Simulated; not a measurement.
Someone meant to run MP2/3-21G on F2OS, triplet (typed; the unrestricted solution is spin-contaminated), at a GFN2-xTB geometry (a higher spin typed on purpose: for a closed-shell molecule this is an excited state).

Input for the program:
Input:
```yaml
crystal:
  periodic: [false, false, false]
  atoms:
    - {symbol: O, position: [1.21599968, -0.69297283, 0.21713150]}
    - {symbol: S, position_ang: [-0.02029261, 0.01156434, -0.00362349]}
    - {symbol: F, position_ang: [0.34782053, 1.74261021, -0.35541844]}
    - {symbol: F, position_ang: [-1.39263337, -1.14719318, 0.16885442]}
basis:
  gaussian:
    orbitals: 3-21G.json
magnetization: {spin_polarized: true, initial_magnetization: 2}
correlation: {method: mp2}
```
The basis file holds 3-21G in the JSON format of the Basis Set Exchange.

The log (banner, timings and long lists left out):

```
Error: invalid value for `crystal.atoms`: an atom of a molecule in open space has symbol and position_ang alone
```

Find the mistake and give the fix.

position was typed without its unit. The program stops before any SCF cycle: `Error: invalid value for 'crystal.atoms': an atom of a molecule in open space has symbol and position_ang alone`. Mend: position_ang.
```diff
   atoms:
-    - {symbol: O, position: [1.21599968, -0.69297283, 0.21713150]}
+    - {symbol: O, position_ang: [1.21599968, -0.69297283, 0.21713150]}
```
The mended run converges to -667.96480 Eh.
